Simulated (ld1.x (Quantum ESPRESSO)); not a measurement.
**revPBE TM dataset for Np, scalar-relativistic all-electron reference.**

The input file (ld1.x (Quantum ESPRESSO) 7.5):

```
&input
   title='Np', zed=93., rel=1, dft='REVPBE', iswitch=3,
   config='[Rn] 5f4 6d1 7s1 7p1',
   nld=4, rlderiv=3.75, eminld=-4.0, emaxld=5.0, deld=0.02
 /
 &inputp
   pseudotype=2, tm=.true., lloc=0,
   nlcc=.true., rcore=1.15,
   file_pseudopw='Np.UPF', file_wfcaegen='ae.wfc', file_wfcncgen='nc.wfc', file_beta='beta', file_chi='chi'
 /
4
6P  2  1   6.00   0.00  2.60  2.60  0.0
6D  3  2   1.00   0.00  3.45  3.45  0.0
5F  4  3   4.00   0.00  1.40  1.40  0.0
7S  1  0   1.00   0.00  2.70  2.70  0.0
 &test
   configts(1)='5f4 6p6 6d1 7s1 7p1'
 /
```

Command:

```bash
ld1.x < Np.in > Np.out
```

The program printed (shortened: banner, matrices, multipoles, cross overlaps and the repeated all-electron block are left out):

```
Program LD1 v.7.5
     --------------------------- All-electron run ----------------------------

     Np
     scalar relativistic calculation

     atomic number is 93.00
     dft =REVPBE   lsd =0 sic =0 latt =0  beta=0.20 tr2=1.0E-14
     Exchange-correlation= REVPBE
                           (   1   4   4   4   0   0   0)
     mesh =1293 r(mesh) = 101.23054 a.u. xmin = -7.00 dx = 0.01250
     1 Ry =  13.60569312 eV, c = 137.03599908

     n l     nl                  e(Ry)          e(Ha)          e(eV)
     1 0     1S 1( 2.00)     -8763.5504     -4381.7752   -119234.1780
     2 0     2S 1( 2.00)     -1645.4971      -822.7486    -22388.1292
     2 1     2P 1( 6.00)     -1360.6691      -680.3345    -18512.8459
     3 0     3S 1( 2.00)      -417.0892      -208.5446     -5674.7877
     3 1     3P 1( 6.00)      -338.2862      -169.1431     -4602.6185
     4 0     4S 1( 2.00)      -107.1374       -53.5687     -1457.6784
     4 1     4P 1( 6.00)       -81.4249       -40.7125     -1107.8428
     3 2     3D 1(10.00)      -271.3719      -135.6859     -3692.2021
     5 0     5S 1( 2.00)       -24.0632       -12.0316      -327.3968
     5 1     5P 1( 6.00)       -16.0797        -8.0399      -218.7756
     4 2     4D 1(10.00)       -56.0356       -28.0178      -762.4030
     6 0     6S 1( 2.00)        -3.7775        -1.8887       -51.3953
     5 2     5D 1(10.00)        -7.7966        -3.8983      -106.0775
     4 3     4F 1(14.00)       -29.2677       -14.6338      -398.2068
     6 1     6P 1( 6.00)        -1.8689        -0.9345       -25.4277
     5 3     5F 1( 4.00)        -0.4176        -0.2088        -5.6811
     6 2     6D 1( 1.00)        -0.2436        -0.1218        -3.3139
     7 0     7S 1( 1.00)        -0.3758        -0.1879        -5.1136
     7 1     7P 1( 1.00)        -0.1297        -0.0648        -1.7642

     final scf error:  5.6E-15 reached in  33 iterations

     Etot =  -57535.501703 Ry,  -28767.750851 Ha, -782810.379843 eV

     Ekin =   68085.264338 Ry,   34042.632169 Ha,  926347.212780 eV
     Encl = -146013.181454 Ry,  -73006.590727 Ha,-1986610.538776 eV
     Eh   =   21355.739302 Ry,   10677.869651 Ha,  290559.635354 eV
     Exc  =    -963.323888 Ry,    -481.661944 Ha,  -13106.689201 eV

     normalization and overlap integrals

     s(1S/1S) =  1.000000  <r> =   0.0134  <r2> =    0.0003  r(max) =   0.0080
     s(2S/2S) =  1.000000  <r> =   0.0563  <r2> =    0.0038  r(max) =   0.0476
     s(2P/2P) =  1.000000  <r> =   0.0527  <r2> =    0.0034  r(max) =   0.0410
     s(3S/3S) =  1.000000  <r> =   0.1454  <r2> =    0.0242  r(max) =   0.1343
     s(3P/3P) =  1.000000  <r> =   0.1500  <r2> =    0.0261  r(max) =   0.1377
     s(4S/4S) =  1.000000  <r> =   0.3145  <r2> =    0.1116  r(max) =   0.2989
     s(4P/4P) =  1.000000  <r> =   0.3394  <r2> =    0.1307  r(max) =   0.3222
     s(3D/3D) =  1.000000  <r> =   0.1365  <r2> =    0.0218  r(max) =   0.1127
     s(5S/5S) =  1.000000  <r> =   0.6526  <r2> =    0.4758  r(max) =   0.6172
     s(5P/5P) =  1.000000  <r> =   0.7355  <r2> =    0.6068  r(max) =   0.6907
     s(4D/4D) =  1.000000  <r> =   0.3520  <r2> =    0.1425  r(max) =   0.3222
     s(6S/6S) =  1.000000  <r> =   1.4361  <r2> =    2.3029  r(max) =   1.3230
     s(5D/5D) =  1.000000  <r> =   0.8615  <r2> =    0.8426  r(max) =   0.7826
     s(4F/4F) =  1.000000  <r> =   0.3473  <r2> =    0.1411  r(max) =   0.2808
     s(6P/6P) =  1.000000  <r> =   1.7757  <r2> =    3.5477  r(max) =   1.5760
     s(5F/5F) =  1.000000  <r> =   1.4000  <r2> =    2.4478  r(max) =   1.0176
     s(6D/6D) =  1.000000  <r> =   3.0996  <r2> =   11.4915  r(max) =   2.2931
     s(7S/7S) =  1.000000  <r> =   3.9285  <r2> =   17.4346  r(max) =   3.3784
     s(7P/7P) =  1.000000  <r> =   5.7734  <r2> =   38.1238  r(max) =   4.7942

     ------------------------ End of All-electron run ------------------------

     --------------------- Generating NC pseudopotential ---------------------

      Generating local pot.: lloc=0, matching radius rcloc =   2.7000

      Computing core charge for nlcc:

       r > 1.15 : true rho core
       r < 1.15 : rho core = a sin(br)/r    a=  18.85  b=   2.28

      Integrated core pseudo-charge :  14.51

      Wfc   6P  rcut= 2.631  Using Troullier-Martins method

      Wfc   6D  rcut= 3.464  Using Troullier-Martins method

      Wfc   5F  rcut= 1.408  Using Troullier-Martins method

     ------------------- End of pseudopotential generation -------------------

     Computing logarithmic derivative in   3.75719
     Computing logarithmic derivative in   3.75719
     Computing the partial wave expansion
       no projector for channel:   0
     R is outside the sphere for l=    1 j= 0.00
     R is outside the sphere for l=    2 j= 0.00
     R is outside the sphere for l=    3 j= 0.00

     ---------------------- Testing the pseudopotential ----------------------

     Np
     scalar relativistic calculation

     atomic number is 93.00   valence charge is 13.00
     dft =REVPBE   lsd =0 sic =0 latt =0  beta=0.20 tr2=1.0E-14
     mesh =1293 r(mesh) = 101.23054 xmin = -7.00 dx = 0.01250

     n l     nl             e AE (Ry)        e PS (Ry)    De AE-PS (Ry)
     4 3     5F   1( 4.00)       -0.41755       -0.41752       -0.00003
     2 1     6P   1( 6.00)       -1.86890       -1.86891        0.00000
     3 2     6D   1( 1.00)       -0.24357       -0.24357        0.00000
     1 0     7S   1( 1.00)       -0.37585       -0.37585       -0.00000
     3 1     7P   1( 1.00)       -0.12967       -0.11536       -0.01431  !

     eps = 3.5E-15  iter = 14

     Etot =  -57535.501703 Ry,  -28767.750851 Ha, -782810.379843 eV
     Etotps =  -109.535842 Ry,     -54.767921 Ha,   -1490.311049 eV

     Ekin =      60.824405 Ry,      30.412202 Ha,     827.558186 eV
     Encl =    -131.171240 Ry,     -65.585620 Ha,   -1784.675634 eV
     Ehrt =      74.110331 Ry,      37.055166 Ha,    1008.322424 eV
     Ecxc =     -39.405675 Ry,     -19.702837 Ha,    -536.141515 eV
     (Ecc =     -23.705096 Ry,     -11.852548 Ha,    -322.524265 eV)
     Epseu=     -73.893664 Ry,     -36.946832 Ha,   -1005.374510 eV

     ---------------------- End of pseudopotential test ----------------------
```

ld1.x takes every shell without a wave as core, so the model core holds the 7p electrons as well and exchange and correlation see them twice. This cancels in the reference configuration, but the file is broken for other ones, and its errors say nothing about a proper core correction.

Generation and configuration tests took about 2.8 s on one core of a shared server CPU.

Transferability test of the new file with ld1.x, input:

```
&input
   title='Np', zed=93., rel=1, dft='REVPBE', iswitch=2,
   config='[Rn] 5f4 6d1 7s1 7p1'
 /
 &test
   file_pseudo='Np.UPF', nconf=8,
   configts(1)='5f4 6p6 6d1 7s1 7p1',
   configts(2)='5f4 6p6 6d1 7s2 7p0',
   configts(3)='5f4 6p6 6d1 7s1 7p0',
   configts(4)='5f4 6p6 6d1 7s0 7p0',
   configts(5)='5f5 6p6 6d0 7s2 7p0',
   configts(6)='5f3 6p6 6d2 7s2 7p0',
   configts(7)='5f4 6p6 6d1.5 7s1.5 7p0',
   configts(8)='5f4 6p6 6d1 7s0 7p1'
 /
```

```bash
ld1.x < Np.test.in > Np.test.out
```

Pseudopotential blocks of its output, shortened (energy terms left out; the distinct warnings before each block abridged to one line each):

```
     BEWARE! Errors in PS-KS equations
     ---------------------- Testing the pseudopotential ----------------------

     n l     nl             e AE (Ry)        e PS (Ry)    De AE-PS (Ry)
     4 3     5F   1( 4.00)       -0.41755       -0.41752       -0.00003
     2 1     6P   1( 6.00)       -1.86890       -1.86891        0.00000
     3 2     6D   1( 1.00)       -0.24357       -0.24357        0.00000
     1 0     7S   1( 1.00)       -0.37585       -0.37585       -0.00000
     3 1     7P   1( 1.00)       -0.12967       -0.11536       -0.01431  !

     eps = 4.9E-15  iter = 19

     Etot =  -57535.501703 Ry,  -28767.750851 Ha, -782810.379843 eV
     Etotps =  -109.535840 Ry,     -54.767920 Ha,   -1490.311021 eV

     ---------------------- End of pseudopotential test ----------------------

          ---------------------- Testing the pseudopotential ----------------------

     n l     nl             e AE (Ry)        e PS (Ry)    De AE-PS (Ry)
     4 3     5F   1( 4.00)       -0.31230       -0.30292       -0.00938  !
     2 1     6P   1( 6.00)       -1.76194       -1.75109       -0.01085  !
     3 2     6D   1( 1.00)       -0.16293       -0.15295       -0.00998  !
     1 0     7S   1( 2.00)       -0.31228       -0.30448       -0.00780  !
     3 1     7P   1( 0.00)       -0.08211       -0.06858       -0.01353  !

     eps = 3.1E-15  iter = 16

     Etot =  -57535.740451 Ry,  -28767.870226 Ha, -782813.628187 eV
     Etotps =  -109.784774 Ry,     -54.892387 Ha,   -1493.697949 eV
     dEtot_ae =      -0.238749 Ry
     dEtot_ps =      -0.248935 Ry,   Delta E=       0.010186 Ry

     ---------------------- End of pseudopotential test ----------------------

          ---------------------- Testing the pseudopotential ----------------------

     n l     nl             e AE (Ry)        e PS (Ry)    De AE-PS (Ry)
     4 3     5F   1( 4.00)       -0.76223       -0.74857       -0.01365  !
     2 1     6P   1( 6.00)       -2.21440       -2.20052       -0.01388  !
     3 2     6D   1( 1.00)       -0.57448       -0.56630       -0.00818  !
     1 0     7S   1( 1.00)       -0.68591       -0.68493       -0.00098
     3 1     7P   1( 0.00)       -0.39048       -0.37513       -0.01534  !

     eps = 6.9E-15  iter = 13

     Etot =  -57535.245428 Ry,  -28767.622714 Ha, -782806.893044 eV
     Etotps =  -109.293833 Ry,     -54.646916 Ha,   -1487.018351 eV
     dEtot_ae =       0.256275 Ry
     dEtot_ps =       0.242007 Ry,   Delta E=       0.014268 Ry

     ---------------------- End of pseudopotential test ----------------------

          ---------------------- Testing the pseudopotential ----------------------

     n l     nl             e AE (Ry)        e PS (Ry)    De AE-PS (Ry)
     4 3     5F   1( 4.00)       -1.28219       -1.26220       -0.02000  !
     2 1     6P   1( 6.00)       -2.73474       -2.71600       -0.01874  !
     3 2     6D   1( 1.00)       -1.04461       -1.03386       -0.01075  !
     1 0     7S   1( 0.00)       -1.10495       -1.10277       -0.00218
     3 1     7P   1( 0.00)       -0.75021       -0.72410       -0.02611  !

     eps = 6.4E-16  iter =  9

     Etot =  -57534.354925 Ry,  -28767.177462 Ha, -782794.777136 eV
     Etotps =  -108.402845 Ry,     -54.201423 Ha,   -1474.895847 eV
     dEtot_ae =       1.146778 Ry
     dEtot_ps =       1.132994 Ry,   Delta E=       0.013783 Ry

     ---------------------- End of pseudopotential test ----------------------

          ---------------------- Testing the pseudopotential ----------------------

     n l     nl             e AE (Ry)        e PS (Ry)    De AE-PS (Ry)
     4 3     5F   1( 5.00)       -0.10041       -0.06006       -0.04035  !
     2 1     6P   1( 6.00)       -1.60582       -1.58061       -0.02520  !
     3 2     6D   1( 0.00)       -0.10328       -0.09688       -0.00639  !
     1 0     7S   1( 2.00)       -0.27707       -0.27648       -0.00058
     3 1     7P   1( 0.00)       -0.07197       -0.06298       -0.00900  !

     eps = 7.0E-15  iter = 17

     Etot =  -57535.814156 Ry,  -28767.907078 Ha, -782814.630990 eV
     Etotps =  -109.837062 Ry,     -54.918531 Ha,   -1494.409360 eV
     dEtot_ae =      -0.312454 Ry
     dEtot_ps =      -0.301222 Ry,   Delta E=      -0.011231 Ry

     ---------------------- End of pseudopotential test ----------------------

          ---------------------- Testing the pseudopotential ----------------------

     n l     nl             e AE (Ry)        e PS (Ry)    De AE-PS (Ry)
     4 3     5F   1( 3.00)       -0.54784       -0.56969        0.02185  !
     2 1     6P   1( 6.00)       -1.91932       -1.92469        0.00537  !
     3 2     6D   1( 2.00)       -0.22221       -0.20868       -0.01353  !
     1 0     7S   1( 2.00)       -0.33974       -0.32782       -0.01193  !
     3 1     7P   1( 0.00)       -0.08696       -0.06943       -0.01753  !

     eps = 6.7E-15  iter = 25

     Etot =  -57535.500630 Ry,  -28767.750315 Ha, -782810.365245 eV
     Etotps =  -109.529606 Ry,     -54.764803 Ha,   -1490.226212 eV
     dEtot_ae =       0.001073 Ry
     dEtot_ps =       0.006233 Ry,   Delta E=      -0.005160 Ry

     ---------------------- End of pseudopotential test ----------------------

          ---------------------- Testing the pseudopotential ----------------------

     n l     nl             e AE (Ry)        e PS (Ry)    De AE-PS (Ry)
     4 3     5F   1( 4.00)       -0.28096       -0.27109       -0.00988  !
     2 1     6P   1( 6.00)       -1.73177       -1.72085       -0.01092  !
     3 2     6D   1( 1.50)       -0.14528       -0.13671       -0.00857  !
     1 0     7S   1( 1.50)       -0.29944       -0.29383       -0.00561  !
     3 1     7P   1( 0.00)       -0.07734       -0.06637       -0.01097  !

     eps = 9.8E-15  iter = 12

     Etot =  -57535.664628 Ry,  -28767.832314 Ha, -782812.596558 eV
     Etotps =  -109.707575 Ry,     -54.853788 Ha,   -1492.647599 eV
     dEtot_ae =      -0.162926 Ry
     dEtot_ps =      -0.171735 Ry,   Delta E=       0.008810 Ry

     ---------------------- End of pseudopotential test ----------------------

          ---------------------- Testing the pseudopotential ----------------------

     n l     nl             e AE (Ry)        e PS (Ry)    De AE-PS (Ry)
     4 3     5F   1( 4.00)       -0.86330       -0.86374        0.00044
     2 1     6P   1( 6.00)       -2.31613       -2.31751        0.00138
     3 2     6D   1( 1.00)       -0.65107       -0.65337        0.00230
     1 0     7S   1( 0.00)       -0.74517       -0.74956        0.00439
     3 1     7P   1( 1.00)       -0.44315       -0.42738       -0.01576  !

     eps = 2.5E-15  iter = 16

     Etot =  -57534.945856 Ry,  -28767.472928 Ha, -782802.817165 eV
     Etotps =  -108.977902 Ry,     -54.488951 Ha,   -1482.719896 eV
     dEtot_ae =       0.555847 Ry
     dEtot_ps =       0.557937 Ry,   Delta E=      -0.002091 Ry

     ---------------------- End of pseudopotential test ----------------------
```
